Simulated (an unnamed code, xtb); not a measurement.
PBE against PBE0 for Si(Me)4 (SMILES C[Si](C)(C)C), multiplicity 1. Each level is taken at its own relaxed geometries (xtb for GFN2-xTB; the unnamed code for the rest; where no basis is named, def2-TZVP; DFT functionals carry a dispersion term only where D3 is named).

The structure compared is the lowest at PBE0 among those that both levels reach and that pass the checks made (modes over 15 cm⁻¹, clear bonding, no singlet with degenerate open orbitals and, where defined, T1 under 0.022 for singlets or 0.03 for open shells and <S²> within 0.1 of the pure value). Its geometry at PBE:

```xyz
17

C     -0.3919    -1.2005    -1.4051
Si     0.0000     0.0000     0.0000
C     -0.0003     1.7686    -0.6642
C     -1.3087    -0.1647     1.3526
C      1.7008    -0.4033     0.7168
H     -1.3792    -0.9917    -1.8445
H     -0.3988    -2.2421    -1.0496
H      0.3539    -1.1282    -2.2112
H      0.2253     2.4939     0.1323
H     -0.9798     2.0347    -1.0898
H      0.7534     1.8976    -1.4558
H     -1.1079     0.5235     2.1878
H     -2.3132     0.0647     0.9657
H     -1.3339    -1.1864     1.7611
H      1.7336    -1.4296     1.1130
H      2.4870    -0.3161    -0.0485
H      1.9593     0.2802     1.5397
```
Charge 0, spin multiplicity 1.

| quantity | GFN2-xTB | PBE | PBE0 |
|---|---|---|---|
| torsional saddle (one methyl eclipsed) above the Td minimum (kcal/mol) | 0.6 | 1.3 | ___ |
| mean C–H bond (Å) | 1.086 | 1.101 | ___ |
| mean C–Si bond (Å) | 1.909 | 1.889 | ___ |
| highest mode (cm⁻¹) | 3048 | 3045 | ___ |
| harmonic zero-point energy (kcal/mol) | 92.39 | 89.79 | ___ |

Q: Estimate the withheld PBE0 values from the levels shown.

A: 
- torsional saddle (one methyl eclipsed) above the Td minimum (kcal/mol), PBE0: 1.4
- mean C–H bond (Å), PBE0: 1.094
- mean C–Si bond (Å), PBE0: 1.878
- highest mode (cm⁻¹), PBE0: 3126
- harmonic zero-point energy (kcal/mol), PBE0: 92.30

PBE − PBE0: torsional saddle (one methyl eclipsed) above the Td minimum (kcal/mol) -0.1; mean C–H bond (Å) +0.007; mean C–Si bond (Å) +0.012; highest mode (cm⁻¹) -81; harmonic zero-point energy (kcal/mol) -2.51.

Energy differences are electronic, without zero-point terms. The ab initio and DFT runs are restricted. Only some starts were tried; other isomers or loose complexes may lie lower. Modes are matched by rank, not by symmetry. 

PBE0 is itself an approximate functional, so these are differences between two approximations. Differences are taken before rounding.
Bonds are judged by distance (1.2 times the sum of covalent radii, 1.32 for bridging hydrogen, 1.5 where pieces are held stiffly; atoms across a flat four-ring of two O, N, S or halogen bridges, and doubly bridged s-block atoms, are not joined).
